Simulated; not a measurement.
Al(Cl)2(OH)(NH3) (AlCl2H4NO), SMILES N.[Cl][Al]([Cl])[OH] (of its parts, which are bonded in the computed structure), neutral, multiplicity 1.

Geometry: r2SCAN-D4/def2-SVP. The structure was generated by enumeration; whether it is a known compound was not checked. One conformer was computed; it need not be the lowest.

Two levels are set side by side: PBE/def2-SVPD and PBE0/def2-SVPD. Energy differences of separate SCF runs at the same geometry; the states with an electron removed or added have multiplicity 2 and 2. Differences are taken from unrounded values.

```tsv
quantity	PBE0
vertical ionisation energy (eV)	10.35
vertical singlet–triplet gap (eV)	6.70
```

Q: What does PBE give, and how far is it from PBE0? (An estimate is asked for; the answer gives what the named calculation found.)

A: 
```
quantity                            PBE  PBE minus PBE0
---------------------------------  ----  --------------
vertical ionisation energy (eV)    9.77           -0.59
vertical singlet–triplet gap (eV)  5.91           -0.79
```
